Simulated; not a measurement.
Results of a calculation; reference values are marked as such.
Orbital eigenvalues (eV) of the berkelium ion Bk2+, [Rn] 5f9, at several levels of relativity; Dirac values are averaged over j with weights 2j + 1. Spin-unpolarised spherical Kohn-Sham, BLYP, point nucleus unless stated (finite: rms radius 5.8153 fm), a radial shooting solver on a logarithmic mesh with Libxc functionals. A level marked "c x" has the speed of light scaled by that factor and shares open shells by 2j + 1; other Dirac levels either fill j = l - 1/2 first or share by 2j + 1.

[
 {"shell": "4s", "non-rel.": "-1313.9", "Dirac, low j first": "-1707.2", "Dirac, c x 10": "-1316.7", "Dirac, c x 100": "-1314.0", "change of magnitude, last against first (%)": "0.00"},
 {"shell": "4p", "non-rel.": "-1173.4", "Dirac, low j first": "-1319.1", "Dirac, c x 10": "-1174.5", "Dirac, c x 100": "-1173.4", "change of magnitude, last against first (%)": "0.00"},
 {"shell": "4d", "non-rel.": "-910.52", "Dirac, low j first": "-900.86", "Dirac, c x 10": "-910.48", "Dirac, c x 100": "-910.52", "change of magnitude, last against first (%)": "0.00"},
 {"shell": "4f", "non-rel.": "-544.09", "Dirac, low j first": "-500.49", "Dirac, c x 10": "-543.70", "Dirac, c x 100": "-544.09", "change of magnitude, last against first (%)": "0.00"},
 {"shell": "5s", "non-rel.": "-293.89", "Dirac, low j first": "-397.12", "Dirac, c x 10": "-294.62", "Dirac, c x 100": "-293.90", "change of magnitude, last against first (%)": "0.00"},
 {"shell": "5p", "non-rel.": "-237.61", "Dirac, low j first": "-272.31", "Dirac, c x 10": "-237.87", "Dirac, c x 100": "-237.61", "change of magnitude, last against first (%)": "0.00"},
 {"shell": "5d", "non-rel.": "-138.24", "Dirac, low j first": "-134.17", "Dirac, c x 10": "-138.21", "Dirac, c x 100": "-138.24", "change of magnitude, last against first (%)": "0.00"},
 {"shell": "6s", "non-rel.": "-49.559", "Dirac, low j first": "-67.951", "Dirac, c x 10": "-49.675", "Dirac, c x 100": "-49.560", "change of magnitude, last against first (%)": "0.00"},
 {"shell": "6p", "non-rel.": "-34.343", "Dirac, low j first": "-38.781", "Dirac, c x 10": "-34.369", "Dirac, c x 100": "-34.343", "change of magnitude, last against first (%)": "0.00"},
 {"shell": "5f", "non-rel.": "-23.553", "Dirac, low j first": "-17.031", "Dirac, c x 10": "-23.485", "Dirac, c x 100": "-23.552", "change of magnitude, last against first (%)": "0.00"},
 {"shell": "6d (empty)", "non-rel.": "-13.853", "Dirac, low j first": "-13.190", "Dirac, c x 10": "-13.844", "Dirac, c x 100": "-13.853", "change of magnitude, last against first (%)": "0.00"},
 {"shell": "7s (empty)", "non-rel.": "-12.804", "Dirac, low j first": "-15.378", "Dirac, c x 10": "-12.820", "Dirac, c x 100": "-12.804", "change of magnitude, last against first (%)": "0.00"}
]

Run times: 4 timed runs behind this took 0.17 to 0.2 s of wall time each, on one thread (processor not recorded).
